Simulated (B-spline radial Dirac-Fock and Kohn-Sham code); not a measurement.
# Form factor and incoherent scattering function of Cm⁴⁺

System: curium as Cm⁴⁺, [Rn] 5f6.

These are calculated numbers from a radial finite-basis atomic code; the model is Dirac-Fock densities. f₀ is the Fourier transform of the spherical electron density, S the Waller-Hartree incoherent function, and s = sin θ/λ. The electron scattering factor follows from the Mott-Bethe formula f_e = 0.023934 Å⁻¹·(Z − f₀)/s².

```
s (Å⁻¹)      f₀       S  f_e (Å)
      0  92.000   0.000        –
   0.05  91.162   0.870   46.319
    0.1  88.786   3.135   17.267
   0.15  85.238   6.064   11.448
    0.2  80.993   9.067    8.980
   0.25  76.499  11.927    7.468
    0.3  72.093  14.642    6.358
   0.35  67.975  17.232    5.475
    0.4  64.223  19.674    4.753
   0.45  60.837  21.944    4.156
    0.5  57.777  24.055    3.659
    0.6  52.438  27.941    2.896
    0.7  47.882  31.547    2.350
    0.8  43.927  34.920    1.947
    0.9  40.470  38.058    1.641
      1  37.431  40.966    1.402
    1.1  34.733  43.636    1.212
    1.2  32.304  46.052    1.059
    1.4  28.053  50.144    0.830
    1.6  24.439  53.491    0.669
    1.8  21.413  56.404    0.551
      2  18.974  59.060    0.461
    2.5  15.049  64.925    0.310
      3  12.877  69.729    0.221
    3.5  11.172  73.410    0.166
      4   9.557  76.171    0.129
      5   6.947  80.047    0.085
      6   5.478  82.727    0.060
```

f₀ starts at the number of electrons, 92, and has fallen to half at s ≈ 0.75 Å⁻¹. The sum of ⟨r²⟩ over the electrons is 46.15 bohr². For an ion f_e diverges as s goes to zero, because of the net charge.
